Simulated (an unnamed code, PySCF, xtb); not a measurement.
Pulling on the C2–H3 bond in CH5NSi (SMILES C[Si]N) (multiplicity 1 held, fragments rigid). Energies count from the point at 1.093 Å.
Geometry at that point (charge 0, multiplicity 1):
```xyz
8

Si    -0.27696    -0.02987     0.65336
C      0.58142     1.33956    -0.37081
H      0.13316     2.31549    -0.16726
H      0.57863     1.17210    -1.45148
H      1.62575     1.40796    -0.04207
N     -0.21932    -1.29506    -0.50310
H      0.15769    -1.23076    -1.43932
H     -0.57108    -2.21853    -0.30037
```

```
level                                      energy at R = 3.498 Å (kJ/mol)  cost
-----------------------------------------  ------------------------------  ----
GFN2-xTB                                                            516.1     -
R-HF/3-21G                                                          837.2     -
R-HF/6-31G*                                                         802.1     -
U-HF/6-31G*                                                         371.7     -
R-HF/cc-pV(T+d)Z                                                    760.4     -
R-PBE/cc-pV(T+d)Z                                                   574.9    ×1
U-PBE/cc-pV(T+d)Z                                                   467.4     -
R-r2SCAN/cc-pV(T+d)Z                                                610.2  ×0.8
U-r2SCAN/cc-pV(T+d)Z                                                459.6     -
R-B3LYP/6-31G*                                                      628.8     -
U-B3LYP/6-31G*                                                      474.6     -
R-B3LYP/cc-pV(T+d)Z                                                 614.1  ×0.7
U-B3LYP/cc-pV(T+d)Z                                                 471.8     -
R-wB97X-V/cc-pV(T+d)Z                                               710.7    ×2
U-wB97X-V/cc-pV(T+d)Z                                               480.1     -
R-MP2/6-31G*                                                        601.3     -
R-MP2/cc-pV(T+d)Z                                                   633.5     -
R-SCS-MP2/cc-pV(T+d)Z                                               604.5     -
R-CCSD/cc-pV(T+d)Z                                                  533.2     -
R-CCSD(T)/cc-pV(T+d)Z                                               419.2   ×10
CASSCF(2,2)/cc-pV(T+d)Z                                             417.4     -
SC-NEVPT2 on CASSCF(2,2)/cc-pV(T+d)Z                                466.1     -
FIC-NEVPT4(SD) on CASSCF(2,2)/cc-pV(T+d)Z                           470.7     -
FIC-MRCISD on CASSCF(2,2)/cc-pV(T+d)Z                               463.0     -
FIC-MRCISD+Q on CASSCF(2,2)/cc-pV(T+d)Z                             470.4     -
```

The rows run from 371.7 (U-HF/6-31G*) to 837.2 kJ/mol (R-HF/3-21G). In cc-pV(T+d)Z the value moves R-HF 760.4, R-MP2 633.5, R-CCSD 533.2, R-CCSD(T) 419.2, a shift of -341.3 from R-HF to R-CCSD(T). With the bond pulled this far, restricted coupled cluster fails: R-CCSD ends too high and R-CCSD(T) falls too low (the NEVPT and MRCI rows give 463.0 to 470.7), so neither value is the bond's true energy. The 4 U-functionals in cc-pV(T+d)Z without D3 or D4 span 20.5, from U-r2SCAN to U-wB97X-V.

R- and RO- levels are restricted; in cc, def2 and unpolarised 6-31G sets they are followed outwards from rest. Unrestricted levels (U-) break spin symmetry where that is lower. Active spaces are followed from a long bond inwards. Curves can end on different states.

Correlated levels freeze the cores. Rows in 3-21G, 6-31G* carry no dispersion term and start afresh at each structure (6-31G* with six Cartesian d functions). MP2/6-31G* freezes PySCF's default core.

Doubts at one or more of the structures used: a restricted determinant that unrestricted orbitals would lower (R-HF/3-21G, R-HF/6-31G*, R-HF/cc-pV(T+d)Z, R-PBE/cc-pV(T+d)Z, R-r2SCAN/cc-pV(T+d)Z, R-B3LYP/6-31G*, R-B3LYP/cc-pV(T+d)Z, R-wB97X-V/cc-pV(T+d)Z, R-MP2/6-31G*, R-MP2/cc-pV(T+d)Z, R-SCS-MP2/cc-pV(T+d)Z, R-CCSD/cc-pV(T+d)Z, R-CCSD(T)/cc-pV(T+d)Z); a spin-contaminated determinant (U-HF/6-31G*, U-PBE/cc-pV(T+d)Z, U-r2SCAN/cc-pV(T+d)Z, U-B3LYP/6-31G*, U-B3LYP/cc-pV(T+d)Z, U-wB97X-V/cc-pV(T+d)Z); other coupled-cluster roots lie near (R-CCSD/cc-pV(T+d)Z, R-CCSD(T)/cc-pV(T+d)Z); T1 above 0.05 (R-CCSD/cc-pV(T+d)Z, R-CCSD(T)/cc-pV(T+d)Z).

Codes used: unnamed code (Gaussian orbitals); PySCF for 3-21G rows, 6-31G* rows; xtb for the GFN methods. Each number belongs to the level named beside it. The GFN methods have no spin term and hold the electronic entropy of 300 K.

Costs are rough ratios of core time to R-PBE/cc-pV(T+d)Z (about 6 s over the structures, on one shared machine); a dash marks a level with no comparable run of its own.

The unnamed code is a first-principles code.
